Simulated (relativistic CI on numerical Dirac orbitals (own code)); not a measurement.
**Radial parameters of Es47+**

Calculated at this level of theory: Dirac-Coulomb-Breit CI, separate exchange-only KLI orbitals for each configuration, model QED, unscaled Slater integrals (own radial code, finite nucleus).

Slater integrals F^k, G^k are unscaled and averaged over j, outside the closed core [Ar] 3d10 4p6 4d10; ζ comes from projecting the Hamiltonian with its Breit term on Σ l·s of the shell.

- 4s2 4f6: F^2(4f,4f) = 384570, F^4(4f,4f) = 252010, F^6(4f,4f) = 184740, ζ(4f) = 48702 cm⁻¹; <r>(4f) = 0.2761, <r^2>(4f) = 0.08667 (bohr units).
- 4s2 4f5 5s: F^2(4f,4f) = 386990, F^4(4f,4f) = 253690, F^6(4f,4f) = 186010, ζ(4f) = 49411, G^3(4f,5s) = 51094 cm⁻¹; <r>(4f) = 0.2746, <r^2>(4f) = 0.08572, <r>(5s) = 0.4903, <r^2>(5s) = 0.2686 (bohr units).
- 4s2 4f5 5p: F^2(4f,4f) = 387180, F^4(4f,4f) = 253830, F^6(4f,4f) = 186120, ζ(4f) = 49485, F^2(4f,5p) = 156740, G^2(4f,5p) = 44307, G^4(4f,5p) = 43122, ζ(5p) = 808780 cm⁻¹; <r>(4f) = 0.2745, <r^2>(4f) = 0.08565, <r>(5p) = 0.5222, <r^2>(5p) = 0.3062 (bohr units).

Averages of the first 5 configurations, taken without configuration mixing, which lowers the lowest level and can move excited configurations by several eV; other configurations of the list can lie among them:

| Configuration | Parity | States | Average energy above the lowest level (eV) |
| --- | --- | --- | --- |
| 4s2 4f6 | even | 3003 | 87.6 |
| 4s2 4f5 5s | odd | 4004 | 525.1 |
| 4s2 4f5 5p | even | 12012 | 712.5 |
| 4s 4f7 | odd | 6864 | 1423.0 |
| 4s2 4f5 6s | odd | 4004 | 1266.2 |

Time and hardware: the run behind this needed 1.1 s of wall time on one thread (processor not recorded).
